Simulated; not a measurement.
The numbers below are computed, except where a source is named.
Valence configurations of No+ (all share [Rn]). Code: a radial shooting solver on a logarithmic mesh with Libxc functionals. Model: scalar-relativistic Kohn-Sham, PBEsol, spin-polarised, spherical densities, finite nucleus; open shells are filled with parallel spins first (spin-orbit coupling, left out, can overturn this in heavy ions); Fermi nuclear charge, rms radius 5.9 fm (estimated from 0.836 A^(1/3) + 0.57 fm). Energies are relative to 5f14 7s1; eigenvalues in eV for spin up.

| valence | E (eV) | moment (Bohr magnetons) | e(5f) | e(6d) | e(7p) | e(7s) |
|---|---|---|---|---|---|---|
| 5f14 7s1 | 0.000 | 1 | -12.865 | - | - | -10.147 |
| 5f13 7s2 | 5.557 | 1 | -19.462 | - | - | -11.379 |
| 5f13 6d1 7s1 | 8.007 | 3 | -18.157 | -8.003 | - | -11.381 |
| 5f13 6d0.5 7s1.5 | 6.935 | 2 | -18.812 | -8.159 | - | -11.410 |
| 5f13 7s1 7p1 | 10.363 | 3 | -21.231 | - | -7.266 | -12.965 |
| 5f12.5 6d1 7s1.5 | 12.329 | 3 | -21.491 | -8.979 | - | -11.940 |
| 5f14 7p1 | 4.744 | 1 | -14.768 | - | -6.405 | - |
| 5f12.5 6d2 7s0.5 | 14.682 | 4 | -20.138 | -8.386 | - | -11.556 |
| 5f14 6d1 | 3.835 | 1 | -12.081 | -5.837 | - | - |
| 5f12 7s1 7p2 | 26.900 | 5 | -29.880 | - | -8.782 | -15.467 |

NIST lists [Rn] 5f14 7s1 as the ground configuration; this level of theory agrees among the configurations tried. The energies are those of spherical high-spin densities, not of single terms.

Run times: 10 timed runs behind this needed 0.39 to 0.41 s of wall time each (median 0.4 s), on one thread (processor not recorded).
